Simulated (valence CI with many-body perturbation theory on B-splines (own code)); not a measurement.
Results of a calculation; reference values are marked as such.
**Level structure of Lv LXXXV**

Level of theory: configuration interaction combined with many-body perturbation theory (CI+MBPT): four valence electrons over a frozen Dirac-Fock core [Ar] 3d10, radial functions for each j: 11 s, 11 p, 10 d, 8 f, 5 g, 2 h, with the one-electron correlation potential Σ1 (screened to all orders), the two-electron term Σ2, the three-electron term Σ3, Breit, model QED; selected single and double excitations, second order for the rest, scaled by the run's own slope (own B-spline code, finite nucleus).

The last digits are not significant, and no measured levels were compared; by estimate large intervals hold to a few tenths of a per cent, small ones and those within an open d or f shell to about a per cent. Among the levels kept, up to 450 cm⁻¹ of a level comes from second order outside the variational space, and about a tenth of that is noise between levels of different J, which matters for small intervals. The list stops below the first excitations out of the core. The start configuration was taken from a lighter ion of the sequence.

Levels 1 to 45 of 103, with energies above the lowest level, (4s^2 4p1/2^2) J=0. "Leading %" is the weight of the configuration and term that name the level; weights of strongly mixed levels are sums over their largest components and can fall short, so below about 35 % the name and the second component can differ from the true leading terms, or belong to a minority configuration. In the jj column 3d3/2^4 stands for four electrons in 3d with j = 3/2.

| No. | Configuration | Term | J | E (eV) | Leading % | Second component | Leading jj |
| --- | --- | --- | --- | --- | --- | --- | --- |
| 1 | 4s2.4p2 | 3P | 0 | 0.0 | 67 | 33 % 4s2.4p2 1S | 4s^2 4p1/2^2 (100 %) |
| 2 | 4s2.4p2 | 3P | 1 | 1176.3 | 100 |  | 4s^2 4p1/2 4p3/2 (100 %) |
| 3 | 4s2.4p2 | 1D | 2 | 1183.2 | 66 | 34 % 4s2.4p2 3P | 4s^2 4p1/2 4p3/2 (100 %) |
| 4 | 4s.4p3 | 3P° | 2 | 1395.8 | 49 | 23 % 4s.4p3 5S° | 4s 4p1/2^2 4p3/2 (99 %) |
| 5 | 4s.4p3 | 1P° | 1 | 1420.9 | 31 | 28 % 4s.4p3 3D° | 4s 4p1/2^2 4p3/2 (95 %) |
| 6 | 4s2.4p.4d | 3F° | 2 | 1487.0 | 75 | 20 % 4s2.4p.4d 1D° | 4s^2 4p1/2 4d3/2 (100 %) |
| 7 | 4s2.4p.4d | 3D° | 1 | 1523.8 | 48 | 31 % 4s2.4p.4d 1P° | 4s^2 4p1/2 4d3/2 (95 %) |
| 8 | 4s2.4p.4d | 3P° | 2 | 1708.9 | 48 | 35 % 4s2.4p.4d 3D° | 4s^2 4p1/2 4d5/2 (99 %) |
| 9 | 4s.4p2.4d | 3D | 1 | 1708.9 | 49 | 33 % 4s.4p2.4d 5F | 4s 4p1/2^2 4d3/2 (100 %) |
| 10 | 4s2.4p.4d | 3F° | 3 | 1711.7 | 46 | 31 % 4s2.4p.4d 1F° | 4s^2 4p1/2 4d5/2 (100 %) |
| 11 | 4s.4p2.4d | 3D | 2 | 1717.1 | 30 | 15 % 4s.4p2.4d 3F | 4s 4p1/2^2 4d3/2 (100 %) |
| 12 | 4s.4p2.4d | 3D | 3 | 1926.1 | 39 | 16 % 4s.4p2.4d 5D | 4s 4p1/2^2 4d5/2 (99 %) |
| 13 | 4s.4p2.4d | 3D | 2 | 1941.1 | 26 | 23 % 4s.4p2.4d 3F | 4s 4p1/2^2 4d5/2 (99 %) |
| 14 | 4s2.4p.4f | 3G | 3 | 2031.9 | 73 | 19 % 4s2.4p.4f 1F | 4s^2 4p1/2 4f5/2 (100 %) |
| 15 | 4s2.4p.4f | 3F | 2 | 2045.4 | 45 | 32 % 4s2.4p.4f 1D | 4s^2 4p1/2 4f5/2 (99 %) |
| 16 | 4s2.4p.4f | 3D | 3 | 2105.9 | 53 | 30 % 4s2.4p.4f 3F | 4s^2 4p1/2 4f7/2 (99 %) |
| 17 | 4s2.4p.4f | 3G | 4 | 2107.0 | 42 | 32 % 4s2.4p.4f 1G | 4s^2 4p1/2 4f7/2 (100 %) |
| 18 | 4s.4p2.4f | 3F° | 2 | 2254.5 | 47 | 30 % 4s.4p2.4f 5G° | 4s 4p1/2^2 4f5/2 (100 %) |
| 19 | 4s.4p2.4f | 3F° | 3 | 2258.2 | 30 | 15 % 4s.4p2.4f 3G° | 4s 4p1/2^2 4f5/2 (99 %) |
| 20 | 4s.4p2.4f | 3F° | 4 | 2324.8 | 40 | 17 % 4s.4p2.4f 5D° | 4s 4p1/2^2 4f7/2 (100 %) |
| 21 | 4s.4p2.4f | 3F° | 3 | 2332.7 | 26 | 22 % 4s.4p2.4f 3G° | 4s 4p1/2^2 4f7/2 (99 %) |
| 22 | 4s2.4p2 | 3P | 2 | 2366.6 | 66 | 34 % 4s2.4p2 1D | 4s^2 4p3/2^2 (99 %) |
| 23 | 4s2.4p2 | 1S | 0 | 2383.4 | 67 | 33 % 4s2.4p2 3P | 4s^2 4p3/2^2 (99 %) |
| 24 | 4s.4p3 | 3D° | 2 | 2560.9 | 50 | 47 % 4s.4p3 5S° | 4s 4p1/2 4p3/2^2 (99 %) |
| 25 | 4s.4p3 | 3D° | 3 | 2579.1 | 99 |  | 4s 4p1/2 4p3/2^2 (99 %) |
| 26 | 4s.4p3 | 3P° | 0 | 2587.9 | 95 | 4 % 4s2.4p.4d 3P° | 4s 4p1/2 4p3/2^2 (95 %) |
| 27 | 4s.4p3 | 3P° | 1 | 2604.4 | 33 | 27 % 4s.4p3 3S° | 4s 4p1/2 4p3/2^2 (96 %) |
| 28 | 4s.4p3 | 1D° | 2 | 2604.9 | 72 | 14 % 4s.4p3 3D° | 4s 4p1/2 4p3/2^2 (93 %) |
| 29 | 4s.4p3 | 3P° | 1 | 2608.1 | 34 | 27 % 4s.4p3 3S° | 4s 4p1/2 4p3/2^2 (99 %) |
| 30 | 4s2.4p.4d | 3D° | 2 | 2694.2 | 49 | 20 % 4s2.4p.4d 1D° | 4s^2 4p3/2 4d3/2 (92 %) |
| 31 | 4s2.4p.4d | 3F° | 3 | 2696.8 | 51 | 38 % 4s2.4p.4d 1F° | 4s^2 4p3/2 4d3/2 (98 %) |
| 32 | 4s2.4p.4d | 3P° | 0 | 2698.2 | 95 | 4 % 4s.4p3 3P° | 4s^2 4p3/2 4d3/2 (95 %) |
| 33 | 4s2.4p.4d | 3P° | 1 | 2698.4 | 53 | 37 % 4s2.4p.4d 3D° | 4s^2 4p3/2 4d3/2 (96 %) |
| 34 | 4p4 | 3P | 2 | 2823.4 | 59 | 29 % 4p4 1D | 4p1/2^2 4p3/2^2 (88 %) |
| 35 | 4p4 | 1S | 0 | 2839.4 | 56 | 29 % 4p4 3P | 4p1/2^2 4p3/2^2 (85 %) |
| 36 | 4s.4p2.4d | 5D | 1 | 2867.3 | 48 | 24 % 4s.4p2.4d 5F | 4s 4p1/2 4p3/2 4d3/2 (100 %) |
| 37 | 4s.4p2.4d | 5D | 0 | 2867.8 | 76 | 13 % 4s.4p2.4d 3P | 4s 4p1/2 4p3/2 4d3/2 (92 %) |
| 38 | 4s.4p2.4d | 5F | 2 | 2868.3 | 42 | 16 % 4s.4p2.4d 3F | 4s 4p1/2 4p3/2 4d3/2 (94 %) |
| 39 | 4s.4p2.4d | 5F | 3 | 2873.8 | 39 | 35 % 4s.4p2.4d 3F | 4s 4p1/2 4p3/2 4d3/2 (99 %) |
| 40 | 4s2.4p.4d | 3F° | 4 | 2878.0 | 100 |  | 4s^2 4p3/2 4d5/2 (100 %) |
| 41 | 4s2.4p.4d | 1D° | 2 | 2889.2 | 44 | 43 % 4s2.4p.4d 3P° | 4s^2 4p3/2 4d5/2 (99 %) |
| 42 | 4s.4p2.4d | 3G | 4 | 2890.3 | 34 | 22 % 4s.4p2.4d 1G | 4s 4p1/2 4p3/2 4d3/2 (99 %) |
| 43 | 4s.4p2.4d | 3F | 2 | 2903.2 | 61 | 12 % 4s.4p2.4d 3P | 4s 4p1/2 4p3/2 4d3/2 (96 %) |
| 44 | 4s.4p2.4d | 1F | 3 | 2907.7 | 29 | 26 % 4s.4p2.4d 3G | 4s 4p1/2 4p3/2 4d3/2 (100 %) |
| 45 | 4s2.4p.4d | 3D° | 3 | 2908.8 | 67 | 30 % 4s2.4p.4d 1F° | 4s^2 4p3/2 4d5/2 (98 %) |

The ionisation energy to 4s2.4p 2P°_1/2 of the next ion comes out as 8533.9 eV. All 103 levels together are meant to be complete up to 3405.2 eV.

Run time: the run behind this took 2.3 min of wall time on one thread of AMD EPYC 7R43 (Zen 3). The host was shared, so the time is rough.
